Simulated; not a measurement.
`CC[SiH2]O[SiH3]` + ethanol → diethyl ether + disiloxane  (substitution at a C–Si bond)

Isolated molecules relaxed with PBE0-D4/def2-TZVP; ΔE leaves out vibrations. CCSD(T)/CBS adds triple-zeta CCSD(T) − MP2 to the extrapolated MP2 energy (def2 sets, frozen cores). DFT in def2-TZVPP. One conformer a species, not always the lowest.

`CC[SiH2]O[SiH3]`:

Cartesian coordinates in Å:
```
C 1.978 -0.381 0.060
C 1.179 0.865 -0.311
Si -0.353 1.119 0.724
O -1.354 -0.177 0.616
Si -2.206 -1.148 -0.379
H 2.872 -0.485 -0.559
H 2.301 -0.351 1.104
H 1.383 -1.288 -0.070
H 0.883 0.833 -1.366
H 1.796 1.766 -0.203
H 0.008 1.266 2.159
H -1.080 2.338 0.274
H -2.860 -2.201 0.436
H -1.303 -1.787 -1.375
H -3.242 -0.369 -1.107
```

`CCO`:

Z-matrix (Å, degrees):
```
C
C 1 1.513
H 1 1.092 2 110.6
H 1 1.093 2 110.8 3 120.4
H 1 1.095 2 111.1 3 -120.1
O 2 1.413 1 112.9 3 56.8
H 2 1.099 1 110.2 3 -178.8
H 2 1.093 1 110.3 3 -60.9
H 6 0.961 2 108.2 1 58.8
```

`CCOCC`:

Cartesian coordinates in Å:
```
C 1.019 1.668 1.307
C 0.189 0.949 0.274
O -0.049 -0.361 0.725
C -0.929 -1.102 -0.087
C -0.315 -1.563 -1.394
H 1.972 1.157 1.454
H 1.222 2.692 0.987
H 0.497 1.700 2.265
H 0.713 0.942 -0.693
H -0.770 1.468 0.118
H -1.220 -1.968 0.512
H -1.840 -0.515 -0.281
H 0.598 -2.133 -1.206
H -0.069 -0.726 -2.051
H -1.018 -2.206 -1.930
```

`[SiH3]O[SiH3]`:

Cartesian coordinates in Å:
```
Si -1.560 -0.166 -0.052
O 0.021 -0.396 0.292
Si 1.563 0.106 0.097
H -2.002 1.167 0.433
H -2.342 -1.227 0.626
H -1.781 -0.244 -1.520
H 2.448 -0.809 0.857
H 1.720 1.492 0.610
H 1.933 0.078 -1.342
```

```csv
species,B2PLYP energy (Eh)
`CC[SiH2]O[SiH3]`,-736.23973
`CCO`,-154.97662
`CCOCC`,-233.54429
`[SiH3]O[SiH3]`,-657.64801
```

Work out ΔE.

ΔE = (-233.54429) + (-657.64801) − (-736.23973) − (-154.97662) = 0.02405 Eh = +0.65 eV. CCSD(T)/CBS gives +0.72 eV.

Largest T1 diagnostic among the species: 0.011.

The D4 term adds +0.05 eV with B3LYP and +0.03 eV with PBE0; it sums over pairs of atoms, weighted by their polarisabilities, and B3LYP, whose exchange is more repulsive, gets the larger term. In def2-TZVPP, CCSD(T) changes the Hartree–Fock value by +0.13 eV (the triples alone add +0.01 eV) and MP2 changes it by +0.18 eV.

B3LYP here is the variant with VWN-RPA as its local correlation; programs differ in this.

Wall times of runs on species here (9 to 15 atoms): PBE0-D4/def2-TZVPP single point (4 runs), 1.2 to 2.8 s each on 2 to 4 threads, plus one NVIDIA H100 GPU for one of the runs; PBE0-D4/def2-TZVP relaxation (4 runs), 6.5 to 28 s each on 2 to 4 threads, plus one NVIDIA H100 GPU for one of the runs; CCSD(T)/def2-TZVPP single point (4 runs), 3.6 s to 2.9 min each on 2 to 4 threads, plus one NVIDIA H100 GPU for one of the runs; PBE0-D4/def2-TZVP vibrational analysis (3 runs), 40 s to 1.9 min each on 2 to 4 threads. They ran on various AMD EPYC, Arm Neoverse and Intel Xeon processors (where recorded). Some hosts and some GPUs were shared with other jobs. The program was a development build.
